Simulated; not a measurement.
Born–Oppenheimer molecular dynamics of Cl2FGeH (5 atoms, charge 0, multiplicity 1). It goes on from the last frame of an earlier run, with new velocities.

The calculation used an electronic-structure code, RKS B3LYP/def2-SVP.

| Item | Value |
| --- | --- |
| ensemble | NVT, Langevin thermostat |
| time step | 0.5 fs |
| steps asked | 150 |
| set temperature | 400 K |
| friction | 0.001 /fs |
| seed | 871251 |

First frame:

```xyz
5
Properties=species:S:1:pos:R:3
Ge -0.116 0.260 -0.364
F -0.293 0.121 1.336
Cl 2.058 0.254 -0.307
Cl -0.701 2.220 -0.993
H -1.178 -0.600 -0.958
```

**Question.** What does the run give?

**Answer.** The run went to its last step.

```yaml
steps_done: 150
time_covered: 75 fs
mean_temperature_over_the_second_half: 421 K
spread_of_the_potential_energy_over_the_second_half: 14.9 meV per atom
mean_potential_energy_of_the_second_half_above_the_start: -17.6 meV per atom
```

A run of 0.075 ps of so small a system gives no equilibrium averages.

**Question.** What happens to the structure?

**Answer.** The same pairs are bonded in the first frame and the last. Pairs count as bonded within 1.25 times the sum of covalent radii (0.12 Å more for H–H). Another seed would give other details.

**Question.** How do temperature and energy run in time?

**Answer.** 
```tsv
time (fs)	T (K)	potential energy less start (eV)
0.0	320	0.000
3.5	435	-0.089
7.0	487	-0.128
10.5	615	-0.191
14.0	490	-0.115
17.5	395	-0.056
21.0	278	0.018
24.5	425	-0.067
28.0	522	-0.140
31.5	660	-0.256
35.0	575	-0.210
38.5	561	-0.199
42.0	502	-0.148
45.5	423	-0.089
49.0	451	-0.106
52.5	448	-0.099
56.0	575	-0.178
59.5	455	-0.105
63.0	332	-0.040
66.5	174	0.073
70.0	288	0.000
73.5	442	-0.085
```

The run took 4.9 min on 1 thread of Intel(R) Xeon(R) Platinum 8488C (Sapphire Rapids), with other jobs on the host, peak memory 0.2 GiB.
